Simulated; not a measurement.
Reactions of `B[SiH2][SiH](C)N`.

Gas-phase electronic energies from the program, PBE0-D4/def2-TZVP geometries. CBS: MP2 limit from def2 TZ/QZ plus the TZ coupled-cluster correction, frozen cores. This one scheme is used for every species, atoms too. Functionals use def2-TZVPP. No spin–orbit coupling; open shells (•) take unrestricted orbitals. Spin–orbit coupling would lower the free atoms: a little for B, C, Si. Bonds to Br are less sure, by a few kJ/mol each and by 10 to 20 or more in all where they break to atoms, as the def2 sets lack core-valence functions. Scalar relativity is left out up to krypton. One conformer a species, not always the lowest. Close contacts that the SMILES don't draw, and that count in the energies: Cl···B 2.25 Å in `B[SiH2][SiH](C)Cl`.

```
                                                reaction  CCSD(T)/CBS(def2) (kcal/mol)
              `B[SiH2][SiH](C)N` → `B[SiH2]N` + `C[SiH]`                          58.8
    `B[SiH2][SiH](C)N` + HCl → `B[SiH2][SiH](C)Cl` + NH₃                             ?
     `B[SiH2][SiH](C)N` + H₂O → `C[SiH](N)[SiH2]O` + BH₃                             ?
  `B[SiH2][SiH](C)N` + `C#N` → `B[SiH2]C#N` + `C[SiH2]N`                          -8.7
     `B[SiH2][SiH](C)N` + HBr → `B[SiH2]Br` + `C[SiH2]N`                             ?
  `B[SiH2][SiH](C)N` + `C=N` → `B[SiH2]N=C` + `C[SiH2]N`                          -6.3
`B[SiH2][SiH](C)N` + SiH₄ → `B[SiH2][SiH3]` + `C[SiH2]N`                          -1.0
       `B[SiH2][SiH](C)N` → B• + C• + 10 H• + N• + 2 Si•                        1198.7
    `B[SiH2][SiH](C)N` + `BO` → `BO[SiH2]B` + `C[SiH2]N`                         -17.5
      `B[SiH2][SiH](C)N` + NH₃ → `B[SiH2]N` + `C[SiH2]N`                          -8.0
```

**Question.** Fill in the missing values. (An estimate is asked.)

**Answer.** Computed: `B[SiH2][SiH](C)N` + HCl → `B[SiH2][SiH](C)Cl` + NH₃: -12.4 kcal/mol; `B[SiH2][SiH](C)N` + H₂O → `C[SiH](N)[SiH2]O` + BH₃: -19.7 kcal/mol; `B[SiH2][SiH](C)N` + HBr → `B[SiH2]Br` + `C[SiH2]N`: -21.1 kcal/mol.

Largest T1 diagnostic: 0.014, for `B[SiH2][SiH3]`.

Wall times of runs on species here (2 to 15 atoms): PBE0-D4/def2-TZVPP single point (20 runs), 0.2 to 5.5 s each; PBE0-D4/def2-TZVP relaxation (20 runs), 0.65 to 52 s each; PBE0-D4/def2-TZVP vibrational analysis (18 runs), 0.8 s to 2.8 min each; CCSD(T)/def2-TZVPP single point (20 runs), 0.25 s to 6.7 min each. They ran on 2 to 4 threads of various AMD EPYC, Arm Neoverse and Intel Xeon processors (where recorded). Some hosts were shared, and the program was a development build.
